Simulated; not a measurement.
Harmonic frequencies (cm⁻¹) at PBE0-D4/def2-TZVP from the program: 87, 155, 201, 234, 255, 349, 488, 599, 836, 912, 957, 981, 1022, 1081, 1135, 1162, 1194, 1259, 1279, 1330, 1382, 1397, 1411, 1432, 1487, 1497, 1504, 1506, 3041, 3054, 3059, 3062, 3110, 3118, 3130, 3135.

Each molecule was computed in one conformer, which needn't be the lowest.

Question: Which molecule is it?
A. `FC(F)CCC(F)F`
B. `C[C@@H](F)[C@@H](C)F`
C. `CC(CF)CF`
D. `CC(C)C(F)F`

Answer: C.

Wall times of runs on species here: PBE0-D4/def2-TZVP vibrational analysis (4 runs), 2.4 to 4.5 min each. They ran on 2 to 4 threads of various AMD EPYC, Arm Neoverse and Intel Xeon processors, plus one NVIDIA H100 GPU for one of the runs. Shared hosts and GPUs; development build.
